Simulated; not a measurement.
Species: U XLIX. Configuration: [Kr] 4d8. Method: Dirac Kohn-Sham, LB94 model potential, spin-unpolarised, spherical densities, finite nucleus; open shells fill j = l - 1/2 first; Fermi nuclear charge, rms radius 5.8571 fm; computed with a radial shooting solver on a logarithmic mesh with Libxc functionals.

Normalised radial functions P(r) = r R(r) (large component), r in bohr:

r          3d3/2    4p3/2
0.002031  0.0014   0.0250
0.002582  0.0023   0.0383
0.003283  0.0040   0.0582
0.004173  0.0070   0.0876
0.005305  0.0123   0.1304
0.006744  0.0216   0.1913
0.008573  0.0382   0.2750
0.0109    0.0671   0.3854
0.01385   0.1170   0.5221
0.01761   0.2012   0.6762
0.02239   0.3388   0.8231
0.02824   0.5452   0.9150
0.0359    0.8582   0.8910
0.04563   1.2840   0.6694
0.05801   1.7999   0.2053
0.07375   2.3240  -0.4454
0.09375   2.7097  -1.0631
0.1192    2.7854  -1.2892
0.1515    2.4486  -0.8130
0.1926    1.7691   0.3165
0.2448    1.0003   1.5317
0.3088    0.4330   2.0866
0.3925    0.1261   1.7548
0.499     0.0230   0.9489
0.6344    0.0023   0.3155
0.8064    0.0001   0.0586
1.025     0.0000   0.0053

3d3/2: eigenvalue -5991.4 eV, 0 radial nodes, <r> = 0.133 bohr, 90 % of the charge inside 0.206 bohr. 4p3/2: eigenvalue -3012.7 eV, 2 radial nodes at r = 0.0629, 0.182 bohr, <r> = 0.323 bohr, 90 % of the charge inside 0.462 bohr.

Timing: the run behind this took 0.21 s on one thread (processor not recorded).
